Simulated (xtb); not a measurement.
C₂H₆Mg, triplet, at a GFN2-xTB geometry (such geometries of metal compounds can be far from the true shape) (a higher spin typed on purpose: for a closed-shell molecule this is an excited state); GFN2-xTB (xtb).

Starting point, a job that works:

xtb was given this input:
```
$ xtb mol.xyz --gfn 2 --chrg 0 --uhf 2 --json

# file mol.xyz
9

Mg     0.00649239     0.00659633     0.00925361
C      1.77650181     0.27541309    -1.45305501
H      2.44227962    -0.56672341    -1.29653556
H      2.24984063     1.22007834    -1.20720284
H      1.35338380     0.27970239    -2.45206587
C     -1.78374404    -0.28277125     1.44273267
H     -2.26749666    -1.20844971     1.14918074
H     -2.43315947     0.57598957     1.30953451
H     -1.37930330    -0.33560416     2.44797978
```

It converges to -7.70854 Eh.

Edit:
```diff
-$ xtb mol.xyz --gfn 2 --chrg 0 --uhf 2 --json
+$ xtb mol.xyz --gfn 2 --chrg 0 --uhf 2 --optimise --json
```

**Question.** Predict the outcome of the edited job.

**Answer.** An option is misspelt. The program ignores the option; the run is otherwise unchanged.

Edit:
```diff
 # file mol.xyz
-9
+8
```

**Question.** What does the program do after this edit?

**Answer.** The first line of the XYZ file counts one atom too few. The run ends without an error, but with the wrong result: -7.18498 Eh against -7.70854 Eh for the correct input (328.5 kcal/mol). Signs: gap 1.47 eV in place of 5.94 eV; gradient norm 0.045 Eh/bohr in place of 0.000 Eh/bohr.

Edit:
```diff
-$ xtb mol.xyz --gfn 2 --chrg 0 --uhf 2 --json
+$ xtb mol.xyz --gfn 3 --chrg 0 --uhf 2 --json
```

**Question.** Predict the outcome of the edited job.

**Answer.** --gfn 3 names no method. The program accepts it and gives the same energy as the correct input, -7.70854 Eh, so here the slip does no harm.

Edit:
```diff
-H     -1.37930330    -0.33560416     2.44797978
+H    -1,37930330   -0.33560416    2.44797978
```

**Question.** What does the program do after this edit?

**Answer.** A coordinate of atom 9 has a decimal comma. The run ends without an error, but with the wrong result: -7.69062 Eh against -7.70854 Eh for the correct input (11.24 kcal/mol). Signs: gap 4.94 eV in place of 5.94 eV; gradient norm 0.084 Eh/bohr in place of 0.000 Eh/bohr.
